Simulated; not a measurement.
Correlation energies from several functionals, in hartree. Species: Cd [Kr] 4d10 5s2; Ba+ [Xe] 6s1; Sb4+ [Kr] 4d10 5s1; Mo+ [Kr] 4d5; C4+ [He]. All-electron calculation, non-relativistic Kohn-Sham, exchange-only LDA, spin-polarised, spherical densities, point nucleus. Program: a radial shooting solver on a logarithmic mesh with Libxc functionals. Every spin shell is full or empty, so the densities are truly spherical. Functionals are evaluated on that one density, not self-consistently.

PW92: Cd -4.5479; Ba+ -5.3180; Sb4+ -4.6699; Mo+ -3.7940; C4+ -0.17243
VWN5: Cd -4.5677; Ba+ -5.3407; Sb4+ -4.6907; Mo+ -3.8116; C4+ -0.17335
PBEsol: Cd -2.8675; Ba+ -3.3733; Sb4+ -2.9272; Mo+ -2.3538; C4+ -0.060251
LYP: Cd -2.4236; Ba+ -2.8071; Sb4+ -2.4519; Mo+ -1.9958; C4+ -0.050183
AM05: Cd -4.2319; Ba+ -4.9619; Sb4+ -4.3559; Mo+ -3.5231; C4+ -0.15029
OP (B88): Cd -2.3486; Ba+ -2.7260; Sb4+ -2.3918; Mo+ -1.9281; C4+ -0.071515
TPSS: Cd -2.5334; Ba+ -2.9834; Sb4+ -2.5897; Mo+ -2.0675; C4+ -0.047858
r2SCAN: Cd -2.5543; Ba+ -3.0066; Sb4+ -2.5880; Mo+ -2.0849; C4+ -0.042841
B95: Cd -3.0745; Ba+ -3.6634; Sb4+ -3.1848; Mo+ -2.4956; C4+ -0.063787
Tao-Mo: Cd -2.4436; Ba+ -2.8859; Sb4+ -2.5038; Mo+ -1.9872; C4+ -0.032541

Time and hardware: 5 timed runs behind this took 0.1 to 0.31 s of wall time each (median 0.29 s), on one thread (processor not recorded).
